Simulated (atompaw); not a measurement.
## Cutoff test, zirconium (Zr), PAW (atompaw)

- Element: Zr
- Generator: atompaw 4.2.0.5
- Type: PAW
- Functional: PBE
- Relativity: non-relativistic
- Frozen core: [Ar] 3d10 4s2
- Valence charge: 10
- Reference configuration: 4p6 4d2 5s0 5p0 (charge +2)
- Partial waves: 5s (bound, empty): rc 3.00 bohr; 5s channel at 0.55 Ry: rc 3.00 bohr; 4p (bound): rc 2.45 bohr; 5p (bound, empty): rc 3.00 bohr; 4d (bound): rc 3.00 bohr; 4d channel at -0.95 Ry: rc 3.00 bohr
- Local potential: troulliermartins scheme with l = 3 at 0 Ry, radius 2.75 bohr
- Core correction: smooth core density matched at 1.90 bohr
- Augmentation charge: sinc compensation charge, radius 2.18 bohr; PAW radius 3.00 bohr; waves and projectors: custom rrkj vanderbiltortho

The pseudo-atom Hamiltonian at the reference potential is diagonalised in spherical Bessel functions j_l(qr) that vanish at 20 bohr, with q² up to the cutoff. All-electron valence levels (Ry): 5s -1.1499, 4p -3.4200, 5p -0.8508, 4d -1.2912.

How do the lowest levels (Ry) of each channel move with the cutoff, and are there ghosts?

| cutoff (Ry) | s #1 | s #2 | s #3 | p #1 | p #2 | d #1 | d #2 | d #3 | f #1 | Σ f·Δε (mRy) |
| --- | --- | --- | --- | --- | --- | --- | --- | --- | --- | --- |
| 8 | -2.1766 | -1.1499 | -0.4698 | -3.2944 | -0.8507 | -1.2833 | -0.4523 | -0.2335 | -0.3141 | 770.1 |
| 10 | -2.8799 | -1.1499 | -0.4699 | -3.3968 | -0.8507 | -1.2899 | -0.4552 | -0.2347 | -0.3152 | 142.5 |
| 12 | -3.2995 | -1.1499 | -0.4699 | -3.4169 | -0.8508 | -1.2912 | -0.4561 | -0.2353 | -0.3161 | 18.8 |
| 15 | -3.5070 | -1.1500 | -0.4699 | -3.4196 | -0.8508 | -1.2915 | -0.7429 | -0.4556 | -0.3171 | 3.1 |
| 18 | -3.6091 | -1.1500 | -0.4699 | -3.4196 | -0.8508 | -1.5545 | -1.2912 | -0.4564 | -0.3175 | 2.6 |
| 21 | -3.6229 | -1.1500 | -0.4699 | -3.4198 | -0.8508 | -1.6720 | -1.2912 | -0.4566 | -0.3176 | 1.3 |
| 25 | -3.6255 | -1.1500 | -0.4699 | -3.4200 | -0.8508 | -1.7033 | -1.2912 | -0.4567 | -0.3177 | 0.4 |
| 30 | -3.6257 | -1.1500 | -0.4699 | -3.4200 | -0.8508 | -1.7097 | -1.2913 | -0.4568 | -0.3178 | 0.3 |
| 35 | -3.6260 | -1.1500 | -0.4699 | -3.4200 | -0.8508 | -1.7098 | -1.2913 | -0.4568 | -0.3178 | 0.1 |
| 400 | -3.6271 | -1.1500 | -0.4699 | -3.4200 | -0.8508 | -1.7104 | -1.2913 | -0.4568 | -0.3178 | 0.0 |

Result: ghost states, extra bound levels that the all-electron valence spectrum of the same l lacks: s at -49.3 eV, d at -23.3 eV (a true bound ghost makes a file unfit for plane-wave use); 10 mRy is reached at 15 Ry and 1 mRy at 25 Ry.

Cost: the atompaw run behind this took 1.5 s (wall time) on one thread (processor not recorded).
